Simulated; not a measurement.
Removal energies from the francium ion Fr11+, [Xe] 4f14 5d(3/2: 4, 5/2: 4), by Delta-SCF beside the eigenvalue of the level emptied. Calculated with a radial shooting solver on a logarithmic mesh with Libxc functionals: Dirac Kohn-Sham, PBE, spin-unpolarised, spherical densities, finite nucleus; Fermi nuclear charge, rms radius of each element as measured or else 0.836 A^(1/3) + 0.57 fm. Sub-shells are occupied by j as written (lower j first in brackets).

\begin{tabular}{lrrr}
removed from & final configuration & Delta-SCF (eV) & -eigenvalue (eV) \\ \hline
5d5/2 & [Xe] 4f14 5d(3/2: 4, 5/2: 3) & 223.87 & 212.63 \\
5d3/2 & [Xe] 4f14 5d(3/2: 3, 5/2: 4) & 229.86 & 218.39 \\
5p3/2 & [Kr] 4d10 4f14 5s2 5p(1/2: 2, 3/2: 3) 5d(3/2: 4, 5/2: 4) & 307.97 & 295.44 \\
5p1/2 & [Kr] 4d10 4f14 5s2 5p(1/2: 1, 3/2: 4) 5d(3/2: 4, 5/2: 4) & 346.38 & 332.96 \\
\end{tabular}

Time and hardware: 5 timed runs behind this took 0.21 s of wall time each, on one thread (processor not recorded).
